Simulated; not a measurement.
Born–Oppenheimer molecular dynamics of ClH3Sn (5 atoms, charge 0, multiplicity 1). It starts from a relaxed structure.

Method: RKS B3LYP-D4/def2-SVP.

```yaml
ensemble: NVE (Milne-controlled integrator)
time_step: 0.5 fs
steps_asked: 150
starting_velocities_drawn_for: 700 K
masses: H 2.014 u
seed: 951677
```

Frames 1 fs apart, positions in Å, forces in eV/Å.

Velocities at 35 fs (Å/ps):

```
Sn 0.19 -0.26 0.98
Cl -0.94 0.29 -0.43
H -9.94 -6.79 -33.11
H -0.93 9.57 -7.56
H 16.03 7.64 -9.71
```

```xyz
5
Properties=species:S:1:pos:R:3:forces:R:3 time_fs=35 energy_less_start_eV=0.075 T=507
Sn -0.007 0.003 -0.058 0.86 -0.63 0.17
Cl 0.013 -0.005 2.356 -0.19 0.09 -0.50
H 1.732 -0.008 -0.398 -0.69 -0.01 0.01
H -0.745 1.389 -0.720 -0.15 0.16 0.13
H -0.785 -1.474 -0.585 0.17 0.40 0.19
5
Properties=species:S:1:pos:R:3:forces:R:3 time_fs=36 energy_less_start_eV=0.065 T=533
Sn -0.006 0.003 -0.057 0.80 -0.40 0.06
Cl 0.012 -0.005 2.356 -0.18 0.08 -0.50
H 1.720 -0.014 -0.431 -0.62 0.01 0.07
H -0.746 1.398 -0.728 -0.08 0.02 0.20
H -0.769 -1.466 -0.594 0.08 0.28 0.18
5
Properties=species:S:1:pos:R:3:forces:R:3 time_fs=37 energy_less_start_eV=0.059 T=548
Sn -0.006 0.003 -0.056 0.73 -0.15 -0.04
Cl 0.011 -0.004 2.355 -0.16 0.08 -0.51
H 1.706 -0.021 -0.464 -0.52 0.03 0.11
H -0.747 1.408 -0.734 -0.02 -0.10 0.28
H -0.752 -1.456 -0.602 -0.03 0.14 0.16
5
Properties=species:S:1:pos:R:3:forces:R:3 time_fs=38 energy_less_start_eV=0.060 T=546
Sn -0.006 0.002 -0.055 0.65 0.11 -0.11
Cl 0.010 -0.004 2.354 -0.14 0.07 -0.50
H 1.688 -0.028 -0.496 -0.40 0.05 0.14
H -0.749 1.418 -0.739 0.03 -0.22 0.34
H -0.735 -1.445 -0.610 -0.14 -0.01 0.12
5
Properties=species:S:1:pos:R:3:forces:R:3 time_fs=39 energy_less_start_eV=0.066 T=529
Sn -0.005 0.002 -0.054 0.56 0.35 -0.16
Cl 0.009 -0.004 2.354 -0.12 0.07 -0.50
H 1.670 -0.034 -0.527 -0.25 0.06 0.17
H -0.751 1.426 -0.742 0.07 -0.31 0.40
H -0.719 -1.435 -0.617 -0.25 -0.17 0.09
5
Properties=species:S:1:pos:R:3:forces:R:3 time_fs=40 energy_less_start_eV=0.079 T=497
Sn -0.005 0.002 -0.053 0.46 0.56 -0.19
Cl 0.007 -0.003 2.353 -0.11 0.06 -0.49
H 1.650 -0.040 -0.558 -0.09 0.08 0.18
H -0.752 1.433 -0.743 0.10 -0.38 0.44
H -0.705 -1.425 -0.624 -0.35 -0.32 0.05
5
Properties=species:S:1:pos:R:3:forces:R:3 time_fs=41 energy_less_start_eV=0.094 T=457
Sn -0.004 0.001 -0.052 0.35 0.73 -0.20
Cl 0.006 -0.003 2.351 -0.09 0.06 -0.48
H 1.629 -0.046 -0.588 0.07 0.10 0.19
H -0.753 1.438 -0.743 0.11 -0.43 0.47
H -0.692 -1.417 -0.630 -0.45 -0.46 0.02
5
Properties=species:S:1:pos:R:3:forces:R:3 time_fs=42 energy_less_start_eV=0.111 T=413
Sn -0.004 0.001 -0.051 0.24 0.84 -0.21
Cl 0.005 -0.003 2.350 -0.07 0.05 -0.47
H 1.609 -0.051 -0.617 0.23 0.11 0.19
H -0.753 1.442 -0.739 0.11 -0.45 0.49
H -0.681 -1.411 -0.636 -0.52 -0.56 0.00
5
Properties=species:S:1:pos:R:3:forces:R:3 time_fs=43 energy_less_start_eV=0.127 T=374
Sn -0.004 0.001 -0.050 0.14 0.89 -0.22
Cl 0.004 -0.002 2.349 -0.05 0.04 -0.46
H 1.590 -0.056 -0.645 0.38 0.12 0.19
H -0.753 1.442 -0.734 0.10 -0.44 0.49
H -0.672 -1.407 -0.643 -0.57 -0.61 0.00
5
Properties=species:S:1:pos:R:3:forces:R:3 time_fs=44 energy_less_start_eV=0.138 T=343
Sn -0.003 0.001 -0.049 0.05 0.86 -0.24
Cl 0.003 -0.002 2.347 -0.03 0.04 -0.44
H 1.573 -0.060 -0.672 0.49 0.13 0.18
H -0.752 1.441 -0.726 0.08 -0.41 0.48
H -0.666 -1.407 -0.649 -0.59 -0.62 0.01
5
Properties=species:S:1:pos:R:3:forces:R:3 time_fs=45 energy_less_start_eV=0.146 T=324
Sn -0.002 0.001 -0.048 -0.03 0.76 -0.27
Cl 0.001 -0.001 2.345 -0.01 0.03 -0.42
H 1.558 -0.064 -0.698 0.58 0.13 0.19
H -0.751 1.438 -0.716 0.04 -0.35 0.45
H -0.663 -1.409 -0.655 -0.58 -0.58 0.05
5
Properties=species:S:1:pos:R:3:forces:R:3 time_fs=46 energy_less_start_eV=0.149 T=317
Sn -0.002 0.001 -0.047 -0.07 0.60 -0.32
Cl 0.000 -0.001 2.344 0.01 0.03 -0.39
H 1.546 -0.067 -0.724 0.62 0.14 0.20
H -0.750 1.434 -0.704 0.00 -0.27 0.42
H -0.663 -1.415 -0.661 -0.55 -0.49 0.10
```

Of the whole run (75 fs, mean temperature of the second half 368 K): The conserved energy stayed within 0.00041 meV per atom of its start (net change 0 meV per atom), so the integration is sound. Over the second half the temperature averaged 0.53 of the 700 K drawn at the start: a run that starts near a minimum puts about half its kinetic energy into the potential. A run of 0.075 ps of so small a system gives no equilibrium averages.

The run took 4.5 min on 1 thread of Arm Neoverse V1, with other jobs on the host, peak memory 0.11 GiB.
